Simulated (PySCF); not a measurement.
Averaged over atoms made equivalent by symmetry, fast rotation or ring inversion, single conformer, gas phase, non-relativistic. Coordinates at the GFN2-xTB level; shielding tensors at PBE0/pcSseg-1 (GIAO); PySCF 2.14.0 with density-fitted response routines.

Chemical shifts δ = σref − σ; ¹H (31.72 ppm) and ¹³C (186.93 ppm) against TMS, all at this level. Shifts are as computed. Against solution values, carbons near 30 ppm lie about +3 ppm off and those near 130 ppm about +5 ppm. Of 1211 compounds with measured shifts, 218 miss one by over three times the rms of a fit or turn the order of signals round; such compounds aren't used in these exercises. OH and NH positions are gas-phase values without hydrogen bonding to other molecules.

Question: Order these molecules by the shift of their most shielded carbon, lowest δ first.
A. C[C@H]([SiH3])[SiH2]/C(C#N)=C\F
B. OCc1ccc(F)cc1
C. CC1(C2CC2)C=C1
D. N#C[C@@]1(F)CCC[SiH2][SiH2]1

Answer: A (0.1 ppm, sp3 CH bonded to 2 Si), C (5.9 ppm, three-membered-ring carbon), D (10.3 ppm, sp3 CH2 bonded to Si), B (71.5 ppm, sp3 CH2 bonded to O, on an aromatic ring).

Question: Order these molecules by the shift of their most deshielded carbon, lowest δ first.
A. OCc1ccc(F)cc1
B. N#C[C@@]1(F)CCC[SiH2][SiH2]1
C. CC1(C2CC2)C=C1
D. C[C@H]([SiH3])[SiH2]/C(C#N)=C\F

Answer: B (124.9 ppm, nitrile carbon), C (131.8 ppm, alkene CH), A (172.7 ppm, aromatic carbon bearing fluorine), D (180.8 ppm, alkene CH).

Question: How many ¹³C and ¹H signals does each give (equivalence by symmetry and fast rotation, but not about amide C–N or C=N bonds)? `OCc1ccc(F)cc1`, `N#C[C@@]1(F)CCC[SiH2][SiH2]1`, `CC1(C2CC2)C=C1`, `C[C@H]([SiH3])[SiH2]/C(C#N)=C\F`

Answer: OCc1ccc(F)cc1: 5 C, 4 H; N#C[C@@]1(F)CCC[SiH2][SiH2]1: 5 C, 10 H; CC1(C2CC2)C=C1: 5 C, 5 H; C[C@H]([SiH3])[SiH2]/C(C#N)=C\F: 5 C, 6 H.

Time and hardware: 4 timed runs behind this (PBE0/pcSseg-1 NMR shielding; inputs of 16 to 19 atoms) took 28 s to 2.2 min of wall time each, on one thread of AMD EPYC 9R45 or Intel Xeon at 2.5 GHz (where recorded). Some hosts were shared, so the times are rough.
